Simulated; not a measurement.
# Which is lower?

The two ends of one reaction step of C$_{2}$H$_{11}$NOSi$_{2}$, singlet (PBE0-D4/def2-TZVP).

A:

```
17
angstrom
Si 0.0321 1.1756 -0.2157
N 0.5245 -0.7363 -1.1707
C 0.6555 -1.8476 -0.2294
O 0.2836 2.4543 0.8799
C 1.2941 1.4124 1.0647
H 1.4036 -0.5654 -1.6471
H 0.2117 1.7307 -1.5868
Si -2.0910 0.3901 0.3553
H -0.1662 -0.9446 -1.8855
H 1.0067 -2.7674 -0.7034
H 1.3520 -1.5552 0.5564
H -0.3137 -2.0383 0.2328
H 1.2505 0.9349 2.0456
H 2.3057 1.7526 0.8323
H -2.0959 -0.1597 1.7400
H -2.5509 -0.7136 -0.5477
H -3.1022 1.4774 0.2796
```

B:

Si1  (-0.281, 0.603, -0.469)
N2  (0.280, -0.906, -1.037)
C3  (0.272, -2.152, -0.305)
O4  (0.597, 1.253, 0.768)
C5  (1.970, 1.544, 0.652)
H6  (2.551, 0.646, 0.414)
H7  (-0.194, 1.489, -1.668)
Si8  (-2.432, 0.458, 0.443)
H9  (0.748, -0.948, -1.927)
H10  (1.275, -2.469, 0.004)
H11  (-0.324, -2.040, 0.604)
H12  (-0.177, -2.963, -0.888)
H13  (2.321, 1.941, 1.607)
H14  (2.156, 2.294, -0.126)
H15  (-2.476, -0.536, 1.552)
H16  (-3.400, 0.019, -0.601)
H17  (-2.885, 1.770, 0.979)
(Å)

Program: an electronic-structure code. Basis: def2-TZVPP. Cores are frozen in the correlated methods. B3LYP uses VWN-RPA correlation.

Task: Which structure is lower at CCSD(T), and by how much? (An estimate is asked for; the value comes from the calculation.)

Result: The calculation gives: B, by 194.9 kJ/mol (electronic energy, against the other). By their contacts, A is C₂H₁₁NOSi₂ ([CH3][NH2][SiH]1([SiH3])[CH2][O]1) and B is C₂H₁₁NOSi₂ (CN[SiH]([SiH3])OC).

All methods give the same order:

```json
{"method": "SPW92", "E(B) − E(A) (kJ/mol)": "-171.9"}
{"method": "PBE-D4", "E(B) − E(A) (kJ/mol)": "-171.0"}
{"method": "BLYP-D4", "E(B) − E(A) (kJ/mol)": "-189.6"}
{"method": "r2SCAN-D4", "E(B) − E(A) (kJ/mol)": "-186.0"}
{"method": "B97M-V", "E(B) − E(A) (kJ/mol)": "-189.1"}
{"method": "PBE0-D4", "E(B) − E(A) (kJ/mol)": "-186.1"}
{"method": "B3LYP-D4", "E(B) − E(A) (kJ/mol)": "-201.2"}
{"method": "r2SCAN0-D4", "E(B) − E(A) (kJ/mol)": "-195.9"}
{"method": "BHLYP-D4", "E(B) − E(A) (kJ/mol)": "-218.8"}
{"method": "CAM-B3LYP-D4", "E(B) − E(A) (kJ/mol)": "-208.1"}
{"method": "wB97X-V", "E(B) − E(A) (kJ/mol)": "-195.8"}
{"method": "wB97M-V", "E(B) − E(A) (kJ/mol)": "-191.3"}
{"method": "B2PLYP", "E(B) − E(A) (kJ/mol)": "-202.2"}
{"method": "PBE-QIDH", "E(B) − E(A) (kJ/mol)": "-195.6"}
{"method": "RPA on PBE", "E(B) − E(A) (kJ/mol)": "-190.7"}
{"method": "HF", "E(B) − E(A) (kJ/mol)": "-247.9"}
{"method": "MP2", "E(B) − E(A) (kJ/mol)": "-193.2"}
{"method": "CCSD", "E(B) − E(A) (kJ/mol)": "-203.7"}
{"method": "CCSD(T)", "E(B) − E(A) (kJ/mol)": "-194.9"}
```

No T1 diagnostic of these runs exceeds 0.013.

Labels in which every atom is bracketed show which atoms are joined, not bond orders.

For scale, one of the runs: CCSD(T)/def2-TZVPP, 362 basis functions (an equivalent command: `dft run in.yaml --threads 3 --backend cuda`). Time: 14 s of wall clock on 3 CPU threads and a share of one NVIDIA H100; the host was shared. Peak host memory: 0.86 GiB.
